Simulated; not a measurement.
The numbers below are computed, except where a source is named.
Sg I, 106 electrons, occupied as [Rn] 5f14 6d4 7s2. Code: a radial shooting solver on a logarithmic mesh with Libxc functionals. Model: scalar-relativistic Kohn-Sham, PBEsol, spin-polarised, spherical densities, point nucleus; open shells are filled with parallel spins first (spin-orbit coupling, left out, can overturn this in heavy ions); hard spherical wall at 3 bohr.

Radial electron density D(r) = 4 pi r^2 rho(r):

```
   r/bohr * D(r) (the largest magnitude, 218, reaches the edge; | marks zero)
0.0005436 |     *
0.0007192 |        *
0.0009516 |           *
 0.001259 |               *
 0.001653 |                    *
 0.002187 |                         *
 0.002893 |                               *
 0.003798 |                                    *
 0.005025 |                                       *
 0.006648 |                                        *
 0.008797 |                                      *
  0.01155 |                                   *
  0.01528 |                                  *
  0.02021 |                                        *
  0.02675 |                                                  *
  0.03511 |                                                      *
  0.04645 |                                                *
  0.06146 |                                           *
  0.08132 |                                                  *
   0.1067 |                                                    *
   0.1412 |                                       *
   0.1869 |                                    *
   0.2453 |                                        *
   0.3245 |                          *
   0.4294 |               *
   0.5681 |               *
   0.7457 |           *
   0.9867 |      *
    1.306 |   *
    1.727 | *
    2.267 |*
```

D(r) has 5 maxima, at r = 0.00609, 0.0340, 0.0977, 0.232, 0.533 bohr, and minima at 0.0135, 0.0605, 0.168, 0.458 bohr, inside which lie 1.79, 10.64, 30.30, 63.17 electrons.

Timing: the run behind this took 0.45 s of wall time on one thread (processor not recorded).
